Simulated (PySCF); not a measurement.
The first ionisation energy along the 6p block

All values are computed (PySCF 2.14, energy differences of UHF-based or UKS calculations, no spin-orbit coupling). Values in eV. The last column holds reference values (NIST; (s) semi-empirical, (t) theoretical, else measured). Unmarked ones compare directly (S terms, centres of terms, or small fine structure); those marked * lie between the lowest fine-structure levels and include a spin-orbit shift.

```
                            element                                   configurations     UHF     LDA    PBE0  r2SCAN  SCS-MP2 (valence)  CCSD (valence)  reference
Tl (aug-cc-pVTZ-DK3, spin-free X2C)      [Xe] 4f14 5d10 6s2 6p1 → [Xe] 4f14 5d10 6s2   4.990   5.564   5.422   5.482              5.145           5.209      5.464
Pb (aug-cc-pVTZ-DK3, spin-free X2C)  [Xe] 4f14 5d10 6s2 6p2 → [Xe] 4f14 5d10 6s2 6p1   6.577   7.175   7.027   7.102              6.778           6.876    7.417 *
Bi (aug-cc-pVTZ-DK3, spin-free X2C)  [Xe] 4f14 5d10 6s2 6p3 → [Xe] 4f14 5d10 6s2 6p2   8.227   8.773   8.654   8.770              8.463           8.586    7.286 *
At (aug-cc-pVTZ-DK3, spin-free X2C)  [Xe] 4f14 5d10 6s2 6p5 → [Xe] 4f14 5d10 6s2 6p4   8.985  10.272   9.967   9.927              9.697           9.725    9.318 *
Rn (aug-cc-pVTZ-DK3, spin-free X2C)                    [Rn] → [Xe] 4f14 5d10 6s2 6p5  10.769  11.936  11.676  11.672             11.480          11.470   10.748 *
```

**Question.** Fill in the row of Po (aug-cc-pVTZ-DK3, spin-free X2C) ([Xe] 4f14 5d10 6s2 6p4 → [Xe] 4f14 5d10 6s2 6p3).

**Answer.** UHF 7.270; LDA 8.619; PBE0 8.291; r2SCAN 8.253; SCS-MP2 (valence) 7.960; CCSD (valence) 8.021; reference 8.418 * (eV).

For Pb, Bi, Po, At a determinant mixes LS terms or the coupling is close to jj, so these rows are model values.

"Valence" correlates the outer s and p shells and, in groups 3 to 12 and the f block, the outer d or f shell, open or full, or the next shell where the ion has no valence electron left; the wider scheme adds the next inner shell.
